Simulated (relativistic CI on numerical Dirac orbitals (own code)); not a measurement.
# Electric-dipole transitions in Ds⁹⁶⁺

Calculated at this level of theory: Dirac-Coulomb-Breit CI, KLI orbitals optimised for each configuration, model QED, unscaled Slater integrals (own radial code, finite nucleus).

Configuration list (outside the closed core [Ne]): 3s2 3p2, 3s2 3p 3d, 3s 3p3, 3s2 3d2, 3p4, 3s 3p2 3d, 3p2 3d2, 3s 3p 3d2, 3p3 3d, 3s2 3d 4s, 3s2 3p 4s, 3s2 3d 4p, 3s2 3p 4p, 3s 3p 3d 4s, 3s2 3p 4d, 3p3 4s. Levels of other configurations are missing.

```
λ vac (nm)                 Lower                  Upper   A (s⁻¹)        gf  Branching (%)
   0.38834   3s2 3p 3d 3F°_2 [6]      3s2 3d2 3F_2 [42]  9.81e+13  1.11e+00           23.7
   0.39209      3s 3p3 3P°_2 [4]      3s2 3d2 3F_2 [39]  8.65e+13  9.97e-01           31.3
   0.39343  3s2 3p 3d 3P°_2 [10]      3s2 3d2 3P_1 [77]  2.26e+14  1.58e+00           98.5
   0.39375    3s 3p2 3d 3D_1 [8]   3s 3p 3d2 3D°_1 [56]  1.98e+14  1.38e+00           88.3
   0.39379      3s2 3p2 3P_1 [2]      3s 3p3 1D°_2 [25]  7.28e+13  8.46e-01           24.2
   0.39381      3s2 3p2 3P_0 [1]    3s2 3p 3d 3D°_1 [7]  2.71e+14  1.89e+00          100.0
   0.39401   3s 3p2 3d 3D_2 [13]   3s 3p 3d2 3D°_1 [99]  2.43e+14  1.69e+00           98.7
   0.39423      3s2 3p2 3P_1 [2]   3s2 3p 3d 3P°_1 [24]  2.38e+14  1.66e+00           94.3
   0.39437  3s2 3p 3d 3P°_2 [10]      3s2 3d2 3P_2 [76]  1.79e+14  2.09e+00           74.7
   0.39454    3s 3p2 3d 3D_2 [9]   3s 3p 3d2 3D°_2 [58]  2.31e+14  2.69e+00           81.8
   0.39479   3s2 3p 3d 3D°_1 [7]    3s 3p2 3d 3P_0 [44]  4.54e+14  1.06e+00           99.5
   0.39509      3s 3p3 1P°_1 [5]    3s 3p2 3d 3D_1 [40]  2.62e+14  1.84e+00           93.0
   0.39539      3s2 3p2 1D_2 [3]      3s 3p3 1D°_2 [25]  2.27e+14  2.67e+00           75.7
   0.39548  3s2 3p 3d 3F°_3 [11]      3s2 3d2 1G_4 [75]  2.02e+14  4.26e+00           98.6
   0.39584   3s 3p2 3d 3G_4 [30]  3s 3p 3d2 3F°_4 [149]  1.52e+14  3.22e+00           61.1
   0.39604   3s 3p2 3d 3D_3 [12]   3s 3p 3d2 3F°_4 [96]  2.08e+14  4.41e+00           98.7
   0.39616      3s 3p3 3P°_2 [4]    3s 3p2 3d 3D_2 [38]  1.38e+14  1.63e+00           67.5
   0.39669   3s 3p2 3d 3D_2 [13]   3s 3p 3d2 3G°_3 [98]  1.58e+14  2.61e+00           77.9
   0.39677  3s2 3p 3d 3F°_3 [11]      3s2 3d2 3F_3 [74]  1.59e+14  2.62e+00           66.7
   0.39689   3s 3p2 3d 3D_2 [13]   3s 3p 3d2 3D°_2 [97]  1.71e+14  2.02e+00           77.6
   0.39752   3s 3p2 3d 3D_3 [12]   3s 3p 3d2 3F°_3 [95]  1.45e+14  2.40e+00           95.7
   0.39886      3s2 3p2 1D_2 [3]   3s2 3p 3d 3F°_3 [22]  1.16e+14  1.93e+00           99.9
   0.39943      3s 3p3 3P°_2 [4]    3s 3p2 3d 1F_3 [34]  8.04e+13  1.35e+00           59.4
   0.40028   3s2 3p 3d 3D°_1 [7]      3s2 3d2 3F_2 [42]  3.13e+14  3.76e+00           75.4
   0.40228      3s2 3p2 1D_2 [3]      3s 3p3 3P°_1 [21]  1.40e+14  1.02e+00           81.6
   0.40243   3s2 3p 3d 3F°_2 [6]    3s 3p2 3d 3F_3 [36]  9.60e+13  1.63e+00           70.3
   0.40244     3s 3p3 1D°_2 [25]   3s 3p2 3d 3F_2 [137]  2.53e+14  3.08e+00           54.6
   0.40274    3s 3p2 3d 3D_2 [9]      3p3 3d 3F°_3 [53]  1.42e+14  2.42e+00           99.6
   0.40311  3s2 3p 3d 3F°_3 [22]   3s 3p2 3d 3F_3 [133]  1.81e+14  3.09e+00           56.0
   0.40756     3s2 3d2 3F_2 [42]  3s 3p 3d2 3G°_3 [158]  3.21e+14  5.60e+00           70.3
```

Terms are leading LS components. Brackets give the number of a level in order of energy, since labels repeat. The list gives strong lines, with weight on those to low levels, without lines whose two gauges differ by over a factor of 2.5, among the lowest 200 of 434 levels, so that lines to higher ones, which can be the strongest, are missing. Levels whose partners in the same complex of configurations lie outside the list can be far off, and so can their lines. Rates are taken at the computed energies, electric ones in the length gauge.

At this charge energies of transitions that change n are usually good to better than 1 %, and those within a shell (Δn = 0) to a few per cent.

LS names give the leading component of a level, which can be under half, so a name can repeat, a term be missing and a line seem to break the LS rules.

Time and hardware: the run behind this needed 0.77 s of wall time on one thread (processor not recorded).
